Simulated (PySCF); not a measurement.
This PySCF input asks for the NMR shieldings of `C1(F)=C([SiH2][C@@H](C=C)Br)C1`, C6H8BrFSi; the geometry comes from GFN2-xTB.

```python
import basis_set_exchange as bse
import numpy as np
from pyscf import gto, dft
from pyscf.prop import nmr

atoms = """
C    -2.151068    0.151757    1.285182
C    -1.919629    0.317520   -0.005440
C    -1.288698   -0.707700   -0.863692
Br   -2.386851   -1.000545   -2.489340
Si    0.442349   -0.190257   -1.514405
C     1.468605    0.083360    0.006177
C     1.634283    0.117351    1.296915
F     1.143955   -0.042371    2.506714
C     2.853935    0.482222    0.557481
H    -1.915376   -0.770740    1.790610
H    -2.574197    0.934176    1.890449
H    -2.167330    1.249336   -0.497019
H    -1.265673   -1.676280   -0.364720
H     0.305471    1.052039   -2.274928
H     0.973695   -1.284901   -2.326327
H     3.165017    1.519387    0.506588
H     3.674514   -0.222323    0.485844
"""
names = dict.fromkeys(["C", "Br", "Si", "F", "H"], "pcSseg-1")
basis = {el: gto.basis.parse(bse.get_basis(n, elements=[el], fmt="nwchem")) for el, n in names.items()}
mol = gto.M(atom=atoms, basis=basis, charge=0, verbose=0)
mf = dft.RKS(mol, xc="PBE0")
mf.grids.level = 2
mf.grids.alignment = dft.numint.BLKSIZE   # the property module wants whole blocks of grid points
mf.conv_tol = 1e-9
mf.kernel()

calc = nmr.RKS(mf)   # GIAO
C = mf.mo_coeff
Co = C[:, mf.mo_occ > 0]
resp = mf.gen_response(singlet=True, hermi=2)
def vind(x):   # induced exchange potential for any number of trial vectors
    d = np.einsum("pi,xij,qj->xpq", C, 2 * x.reshape(-1, C.shape[1], Co.shape[1]), Co, optimize=True)
    return np.einsum("xpq,pi,qj->xij", resp(d - d.transpose(0, 2, 1)), C, Co, optimize=True).ravel()
mo1, _ = nmr.rhf.solve_mo1(calc, with_cphf=vind)
sigma = calc.kernel(mo1)
for i, s in enumerate(sigma):   # ppm
    w = np.linalg.eigvalsh((s + s.T) / 2)
    print("%2d %-2s iso %8.1f  s11 %8.1f  s22 %8.1f  s33 %8.1f" % (i, mol.atom_pure_symbol(i), w.mean(), *w))
```

Question: What does it print?

Answer: 
```
 0 C  iso     63.8  s11    -46.6  s22     77.8  s33    160.3
 1 C  iso     40.7  s11    -77.5  s22     53.2  s33    146.3
 2 C  iso    138.2  s11    108.9  s22    143.6  s33    162.0
 3 Br iso   2187.4  s11   1634.2  s22   1914.1  s33   3013.8
 4 Si iso    401.9  s11    370.3  s22    388.5  s33    446.9
 5 C  iso    109.7  s11     14.6  s22    137.9  s33    176.6
 6 C  iso      8.6  s11   -146.0  s22     55.7  s33    116.1
 7 F  iso    293.9  s11    144.9  s22    240.6  s33    496.2
 8 C  iso    164.2  s11    127.1  s22    155.3  s33    210.2
 9 H  iso     26.0  s11     21.3  s22     26.4  s33     30.3
10 H  iso     26.2  s11     22.9  s22     25.5  s33     30.2
11 H  iso     25.6  s11     22.7  s22     24.6  s33     29.4
12 H  iso     27.7  s11     22.3  s22     27.2  s33     33.7
13 H  iso     27.2  s11     23.4  s22     26.8  s33     31.5
14 H  iso     27.0  s11     22.8  s22     26.3  s33     31.9
15 H  iso     29.8  s11     24.5  s22     27.6  s33     37.3
16 H  iso     29.8  s11     24.5  s22     27.4  s33     37.5
```

These numbers come from an equivalent density-fitted implementation of the same equations, which agrees with the script to about 0.01 ppm for H and up to a few tenths of a ppm for heavy atoms, so last digits may differ.

Relativistic effects, spin–orbit coupling among them, are left out; they matter for Br and for the light atoms bonded to it.

Size and cost of the density-fitted run: 224 basis functions, 94 s wall time on 1 thread of an Arm Neoverse N1, shared host; peak memory 0.99 GiB.
